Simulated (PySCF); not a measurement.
Work out the structure from these simulated measurements.

Formula: Ge2H8Si.

| Property | Result |
| --- | --- |
| Triplet | lowest triplet excitation (Tamm–Dancoff): 5.77 eV [TDA B3LYP/def2-SVPD] |
| Valence photoelectron | vertical ionisation energy: 9.68 eV [ΔSCF B3LYP/def2-SVPD] |
| UV, first state | lowest singlet excitation: 6.58 eV (188 nm, f = 0.047) [TDDFT B3LYP/def2-SVPD] |
| Dipole | 0.10 D [B3LYP/def2-SVPD] |
| 1H NMR | chemical shifts (computed TMS as zero) by class: 3.74 (3 H), 3.67 (3 H), 3.49 (2 H) ppm [GIAO PBE0/pcSseg-1] |
| Rotational structure | rotational constants A, B, C: 5.316, 1.235, 1.040 GHz [PBE0-D3(BJ)/def2-SVP] |
| XPS | Si2p3/2 106.6, Si1s 1846.3 eV [ΔSCF SCAN, pcX-2 on the ionised atom, pcseg-1 elsewhere, spin-free X2C, 2p3/2 from a spin–orbit splitting computed afterwards within the 2p shell] |
| UV, strongest line | among the 10 lowest singlet transitions: S2 at 6.64 eV (187 nm, f = 0.414) [TDDFT B3LYP/def2-SVPD] |

Gas-phase values; electronic properties from PySCF, density fitting. Levels stand in brackets. Geometry: PBE0-D3(BJ)/def2-SVP; no solvent, vibrations or thermal averaging. Relativistic effects, spin–orbit coupling among them, are left out (core-ionisation runs apart) although an element past zinc is present. NMR classes are plain means over equivalent atoms (diastereotopic ones count apart unless rotation or inversion swaps them), as if these changed places fast.

Problem. Give a SMILES that accounts for the data.

Solution. Numbering: `[SiH3:1][GeH2:2][GeH3:3]`. Hydrogen classes from least to most shielded: 3 H on an SiH3 silicon, Si1 (3.74 ppm), 3 H on a germanium bonded to Ge and 3 H, Ge3 (3.67 ppm), 2 H on a germanium bonded to Ge, Si and 2 H, Ge2 (3.49 ppm). The core levels belong to: Si2p3/2 106.6 eV, SiH3 silicon [Si1]; Si1s 1846.3 eV, SiH3 silicon [Si1]. No core level of Ge was computed. The first electron is taken from the HOMO, whose largest Löwdin shares are 0.32 on the germanium bonded to Ge, Si and 2 H, 0.24 on the germanium bonded to Ge and 3 H, 0.20 on the SiH3 silicon and 0.06 on a Ge–H hydrogen. By its constants the optimised geometry is an asymmetric top. Structure: `[SiH3][GeH2][GeH3]`. The assignments are read from this structure; whether some other isomer fits the data as well wasn't checked. NMR values of atoms bound to Ge lack the spin–orbit term that these neighbours bring.

Timing: 4 timed runs behind this (inputs of 11 atoms) took 12 to 62 s of wall time each, on one thread (processor not recorded). Of these: PBE0/pcSseg-1 NMR shielding, 16 s; PBE0-D3(BJ)/def2-SVP geometry optimisation, 54 s; TDDFT B3LYP/def2-SVPD, 62 s. Each time covers all that its run computed.
